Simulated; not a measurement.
**Li⁺ ··· CHF$_{3}$**

The pair of Li⁺ (SMILES [Li+], atom 1) and CHF$_{3}$ (SMILES FC(F)F, atoms 2–6), both closed shells, in one local arrangement (a lower one may exist), relaxed at PBE0-D4/def2-TZVP:

Li1  (0.224, -0.435, -2.008)
F2  (-0.695, 0.665, -0.588)
C3  (-0.082, 0.084, 0.490)
F4  (0.629, -0.931, -0.095)
F5  (0.743, 0.930, 1.013)
H6  (-0.819, -0.313, 1.188)
(Å)

Program: an electronic-structure code. Basis: def2-TZVPPD, with def2-QZVPPD for the basis limit. Cores are frozen in the correlated methods. The outer core shell of Li, Na, Mg and K is correlated. B3LYP uses VWN-RPA correlation. Extrapolation: Hartree–Fock as exp(−7.88 √X), correlation as X^−2.97. Interaction energies count from these two fragments, frozen as in the pair, with the counterpoise correction; negative means bound.

Q: What is the interaction energy by CCSD(T) at an estimated basis limit (MP2 extrapolated from triple and quadruple zeta, plus CCSD(T) − MP2 in triple zeta)? (An estimate is asked for; the value comes from the calculation.)

A: Computed: -89.5 kJ/mol. Hartree–Fock alone gives -90.1 kJ/mol at the basis limit. It counts from the two fragments frozen as in the pair.

The same quantity by other methods in triple zeta, and each one's difference from that estimate:
```csv
method,E_int (kJ/mol),difference
PBE-D4,-89.6,-0.1
revPBE-D4,-85.3,4.2
BLYP-D4,-90.2,-0.7
r2SCAN-D4,-85.7,3.9
B97M-V,-87.5,2.1
PBE0-D4,-90.8,-1.3
B3LYP-D4,-92.3,-2.8
HSE06-D4,-90.8,-1.2
wB97X-V,-89.3,0.2
wB97M-V,-90.4,-0.8
B2PLYP,-90.7,-1.1
HF,-88.5,1.1
MP2,-85.8,3.7
CCSD,-86.6,3.0
CCSD(T),-85.9,3.6
```
Differences are method less estimate.

Energy to bend the free fragments (PBE0-D4 minima) into their shapes in the pair, CCSD(T)/def2-TZVPPD: CHF$_{3}$ 11.3 kJ/mol. This must be added to the interaction energy to get the binding energy from relaxed fragments.

Basis-set superposition shift (counterpoise-corrected less uncorrected): CCSD(T) 1.8; MP2 1.6; HF 0.1; PBE0-D4 0.2; wB97M-V 0.3 kJ/mol.

T1 diagnostic: at most 0.013.

For scale, one of the runs: CCSD(T)/def2-TZVPPD, 196 basis functions, launched by `dft run in.yaml --threads 4 --pin off --events-out ev --progress --plain --max-ram 9574MiB`. The run took 47 s on 4 CPU threads of an Arm Neoverse V2 (shared host), with 2.6 GiB of host memory at its peak.
